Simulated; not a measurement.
CH6AlCuN+: where a starting geometry ends

The starting geometry of this gas-phase singlet was optimised with GFN2-xTB.

```xyz
10

C     1.1546    1.3243    0.4371
Al   -0.7953    1.5069   -0.0581
Cu    0.1227    3.1213    1.6746
N    -1.6606    2.8682    0.8696
H     1.8104    2.1871    0.2247
H     1.5636    0.5283   -0.2011
H     1.3692    0.9746    1.4603
H    -1.5840    0.6859   -1.0618
H    -1.9702    3.7285    0.4189
H    -2.3554    2.6835    1.5916
```

Where would you expect an optimisation with r2SCAN-D4/def2-SVP to take it?

A new bond forms, giving a structure with H5 bridging Cu3 and C1, given below by its coordinates. Contacts that close: Cu3–H5 (2.41 → 1.85 Å).

The energy falls by 0.26 eV over 13 steps:

```tsv
step	E − E(last) (eV)
1	0.263
2	0.177
4	0.142
5	0.132
6	0.095
8	0.005
9	0.001
10	0.000
12	0.000
13	0.000
```

Final geometry (Å):

```xyz
10

C     1.0597    1.3147    0.5450
Al   -0.8552    1.4496   -0.0280
Cu    0.3373    3.3181    1.0356
N    -1.6011    2.9382    0.8579
H     1.7513    2.1267    0.9462
H     1.6280    0.9609   -0.3343
H     1.1584    0.5280    1.3167
H    -1.5612    0.6081   -1.1395
H    -2.2687    3.5325    0.3554
H    -1.9936    2.8319    1.8006
```

The end wasn't checked by frequencies. Run with an electronic-structure code, 41 s on 2 threads of Intel(R) Xeon(R) Platinum 8259CL CPU @ 2.50GHz (Skylake/Cascade Lake), on a shared host.
